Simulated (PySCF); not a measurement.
Someone meant to run TPSS/6-31G run with PySCF on H2F4Si2 (SMILES F[SiH2][Si](F)(F)F), singlet, at a GFN2-xTB geometry.

PySCF was given this input:
```python
from pyscf import gto, scf, dft

mol = gto.M(
    atom='''
Si    1.58240308   -0.28024863   -0.17937423
F     2.25227698    1.01849635    0.48862759
Si   -0.67843736   -0.08936060   -0.03300664
F    -1.34239612    0.00997325    1.40838961
F    -1.38801358    1.10310378   -0.80963682
F    -1.39318199   -1.37079456   -0.64994812
H     2.11515552   -1.39924832    0.59067417
H     2.07115669   -0.27323171   -1.55423213
''',
    basis='6-31g',
    verbose=4,
)

mf = dft.RKS(mol)
mf.xc = ',tpss'
mf.kernel()
```

Output, abridged:

```
PySCF version 2.14.0

[INPUT] verbose = 4
[INPUT] num. atoms = 8
[INPUT] num. electrons = 66
[INPUT] charge = 0
[INPUT] spin (= nelec alpha-beta = 2S) = 0
[INPUT] symmetry False subgroup None
[INPUT] Mole.unit = angstrom
[INPUT] Symbol           X                Y                Z      unit          X                Y                Z       unit  Magmom
[...]
nuclear repulsion = 404.44098989162
number of shells = 38
number of NR pGTOs = 188
number of NR cGTOs = 66
basis = 6-31g
ecp = {}

******** <class 'pyscf.dft.rks.RKS'> ********
method = RKS
initial guess = minao
damping factor = 0
level_shift factor = 0
DIIS = <class 'pyscf.scf.diis.CDIIS'>
diis_start_cycle = 1
diis_space = 8
diis_damp = 0
SCF conv_tol = 1e-09
SCF conv_tol_grad = None
SCF max_cycles = 50
direct_scf = True
direct_scf_tol = 1e-13
XC library pyscf.dft.libxc version 7.1.2
    S. Lehtola, C. Steigemann, M. J. T. Oliveira, and M. A. L. Marques,  SoftwareX 7, 1–5 (2018)
XC functionals = ,tpss
    J. Tao, J. P. Perdew, V. N. Staroverov, and G. E. Scuseria,  Phys. Rev. Lett. 91, 146401 (2003)
    J. P. Perdew, J. Tao, V. N. Staroverov, and G. E. Scuseria,  J. Chem. Phys. 120, 6898 (2004)
radial grids:
    Treutler-Ahlrichs [JCP 102, 346 (1995); DOI:10.1063/1.469408] (M4) radial grids

becke partition: Becke, JCP 88, 2547 (1988); DOI:10.1063/1.454033
pruning grids: <function nwchem_prune>
grids dens level: 3
symmetrized grids: False
atomic radii adjust function: <function treutler_atomic_radii_adjust>
small_rho_cutoff = 0
Set gradient conv threshold to 3.16228e-05
Initial guess from minao.
tot grids = 115024
init E= -898.379444578657
[...]
cycle= 1 E= -892.708459910341  delta_E= 5.67  |g|= 5.27  |ddm|= 25.3
[...]
cycle= 2 E= -880.052800056362  delta_E= 12.7  |g|= 8.83  |ddm|=   26
[...]
cycle= 3 E= -898.249618352631  delta_E= -18.2  |g|= 1.57  |ddm|= 7.01

WARN: HOMO 0.137988116453309 == LUMO 0.138195104788191

cycle= 4 E= -898.044222244896  delta_E= 0.205  |g|= 1.82  |ddm|= 5.25
[...]
cycle= 5 E= -898.775102568164  delta_E= -0.731  |g|= 0.838  |ddm|= 3.93
[...]
cycle= 6 E= -898.909086067696  delta_E= -0.134  |g|= 0.229  |ddm|= 1.49
[...]
cycle= 7 E= -898.912464858885  delta_E= -0.00338  |g|= 0.148  |ddm|= 0.407
[...]
cycle= 8 E= -898.916621970134  delta_E= -0.00416  |g|= 0.055  |ddm|= 0.271
[...]
cycle= 9 E= -898.917361928302  delta_E= -0.00074  |g|= 0.018  |ddm|= 0.155
[...]
cycle= 10 E= -898.917428836017  delta_E= -6.69e-05  |g|= 0.00936  |ddm|= 0.0471
[...]
cycle= 11 E= -898.917446633985  delta_E= -1.78e-05  |g|= 0.00437  |ddm|= 0.02
[...]
cycle= 12 E= -898.917449889878  delta_E= -3.26e-06  |g|= 0.000909  |ddm|= 0.00717
[...]
cycle= 13 E= -898.917450090006  delta_E= -2e-07  |g|= 9.57e-05  |ddm|= 0.00174
[...]
cycle= 14 E= -898.917450091375  delta_E= -1.37e-09  |g|= 9.61e-05  |ddm|= 0.000384
[...]
cycle= 15 E= -898.917450092996  delta_E= -1.62e-09  |g|= 1.25e-05  |ddm|= 0.000206
[...]
cycle= 16 E= -898.917450093035  delta_E= -3.98e-11  |g|= 4.43e-06  |ddm|= 3.25e-05
[...]
Extra cycle  E= -898.917450093017  delta_E= 1.86e-11  |g|= 1.01e-05  |ddm|= 3.52e-05
converged SCF energy = -898.917450093017
```

Problem. Diagnose this run.

Solution. A comma was put ahead of the name, which keeps the correlation part alone. The run ends without an error, but with the wrong result: -898.91745 Eh against -979.60132 Eh for the correct input (80.68 Eh). Signs: functional in use ,tpss in place of tpss. Mend: 'tpss'.
```diff
 mf = dft.RKS(mol)
-mf.xc = ',tpss'
+mf.xc = 'tpss'
 mf.kernel()
```
